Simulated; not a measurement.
Molecule: C2H9OSi2, net charge 0, doublet state. It need not be the lowest isomer of its formula. SMILES: [CH2][SiH2]O[SiH2]C
Geometry from a B3LYP-D3(BJ)/def2-TZVP optimisation:
```xyz
14

C      2.7245     0.8325     0.2622
Si     1.5882    -0.5895     0.0418
O      0.0474    -0.0382     0.0129
Si    -1.5480    -0.3890    -0.1437
C     -2.5288     1.1905    -0.0437
H      3.8018     0.7139     0.3106
H      2.3723     1.8536     0.3542
H      1.7514    -1.5646     1.1519
H      1.8886    -1.3061    -1.2256
H     -1.7749    -1.0611    -1.4476
H     -1.9518    -1.3215     0.9383
H     -2.2399     1.8794    -0.8398
H     -2.3677     1.6889     0.9141
H     -3.5973     0.9849    -0.1439
```
Charge 0, spin multiplicity 2.

Wanted: atomisation energy (electronic, to ground-state atoms), in kJ/mol. Valence correlation only, unless marked. UHF or UKS for open shells. Spin-orbit coupling is left out. Non-relativistic unless marked X2C. The coupled-cluster limit lacks core correlation, which all-electron functionals hold. Basis-set limits of correlation are two-point, X^-3; Hartree-Fock from the larger set.

```tsv
level	program	atomisation energy (kJ/mol)
revPBE/def2-TZVPD	unnamed code	___
r2SCAN/def2-TZVPD	unnamed code	5030.0
r2SCAN-D3(BJ)/def2-TZVPD	unnamed code + dftd3	5038.3
B97M-V/def2-TZVPD	unnamed code	___
B3LYP-D4/def2-TZVPD	unnamed code + dftd4	5020.6
B3LYP/def2-TZVPD	unnamed code	4975.5
PBE0/6-31G*	unnamed code	4914.2
PBE0-D4/def2-TZVP	unnamed code + dftd4	4990.3
PBE0/def2-TZVP	unnamed code	4966.4
BHLYP-D3(BJ)/def2-TZVPD	unnamed code + dftd3	4949.4
HSE06/def2-TZVPD	unnamed code	___
LC-wPBE-D4/def2-TZVPD	unnamed code + dftd4	5020.6
wB97M-V/def2-TZVPD	unnamed code	5025.3
B2GP-PLYP-D4/def2-TZVPD	unnamed code + dftd4	___
X2C-CCSD(T)/cc-pVTZ-DK	unnamed code	4869.1
CCSD(T) with core electrons (1s frozen past Ne)/cc-pwCVTZ	unnamed code	4924.2
CCSD(T)/CBS(cc-pV(T+d)Z,cc-pV(Q+d)Z)	unnamed code	5036.0
```

### Question
What belongs in the gaps?

### Answer

- revPBE/def2-TZVPD, atomisation energy (kJ/mol): 4848.3
- B97M-V/def2-TZVPD, atomisation energy (kJ/mol): 5033.0
- HSE06/def2-TZVPD, atomisation energy (kJ/mol): 4970.7
- B2GP-PLYP-D4/def2-TZVPD, atomisation energy (kJ/mol): 4959.3
